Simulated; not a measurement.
Reactions of `[GeH3][c]1ccccc1`.

Isolated molecules relaxed with PBE0-D4/def2-TZVP; ΔE leaves out vibrations. CCSD(T)/CBS adds triple-zeta CCSD(T) − MP2 to the extrapolated MP2 energy (def2 sets, frozen cores). This one scheme is used for every species, atoms too. DFT in def2-TZVPP. Open shells (•) are unrestricted, without spin–orbit coupling. Spin–orbit coupling would lower the free atoms: a little for C; clearly for Ge. For Br, Ge outer-core shells are correlated without core-valence functions, so the limit isn't a true one: a few kJ/mol of doubt a bond, and 10 to 20 or more in all where bonds break to atoms. Scalar relativity is left out up to krypton. One conformer a species, not always the lowest.

| reaction | CCSD(T)/CBS(def2) (eV) |
| --- | --- |
| `[GeH3][c]1ccccc1` + `[SiH3]N[SiH3]` → `[SiH3][N]([SiH3])[GeH3]` + `c1ccccc1` | -0.30 |
| `[GeH3][c]1ccccc1` + `O[SiH](O)O` → `O[SiH](O)[O][GeH3]` + `c1ccccc1` | ? |
| `[GeH3][c]1ccccc1` + NH₃ → `[NH2][GeH3]` + `c1ccccc1` | -0.08 |
| `[GeH3][c]1ccccc1` + CH₃SH → `CSc1ccccc1` + GeH₄ | ? |
| `[GeH3][c]1ccccc1` → `[GeH2]` + `c1ccccc1` | 1.62 |
| `[GeH3][c]1ccccc1` + `CC(=O)CC=O` → `CC(=O)CC(=O)c1ccccc1` + GeH₄ | ? |
| `[GeH3][c]1ccccc1` + `BNC` → `B[N](C)[GeH3]` + `c1ccccc1` | -0.13 |
| `[GeH3][c]1ccccc1` + `FCC(F)Br` → `FC[CH](F)[GeH3]` + `Brc1ccccc1` | 0.11 |
| `[GeH3][c]1ccccc1` → 6 C• + Ge• + 8 H• | 67.01 |
| `[GeH3][c]1ccccc1` + `[GeH3][GeH2][GeH2][GeH2][GeH3]` → `[GeH3][GeH2][GeH2][GeH2][GeH2][GeH3]` + `c1ccccc1` | -0.58 |

**Question.** Fill in the missing values. (Best estimate.)

**Answer.** The calculation gave: `[GeH3][c]1ccccc1` + `O[SiH](O)O` → `O[SiH](O)[O][GeH3]` + `c1ccccc1`: -0.51 eV; `[GeH3][c]1ccccc1` + CH₃SH → `CSc1ccccc1` + GeH₄: +0.18 eV; `[GeH3][c]1ccccc1` + `CC(=O)CC=O` → `CC(=O)CC(=O)c1ccccc1` + GeH₄: -0.23 eV.

Largest T1 diagnostic: 0.015, for `CC(=O)CC=O`.

Wall-clock times of runs on species here (3 to 22 atoms): PBE0-D4/def2-TZVPP single point (21 runs), 0.35 to 9 s each on 2 to 11 threads, plus one NVIDIA H100 GPU for 6 of the runs; PBE0-D4/def2-TZVP vibrational analysis (13 runs), 3 s to 4 min each on 2 to 4 threads, plus one NVIDIA H100 GPU for 3 of the runs. They ran on various AMD EPYC, Arm Neoverse and Intel Xeon processors (where recorded). Some hosts and some GPUs were shared, so the times are rough. The program was a development build.
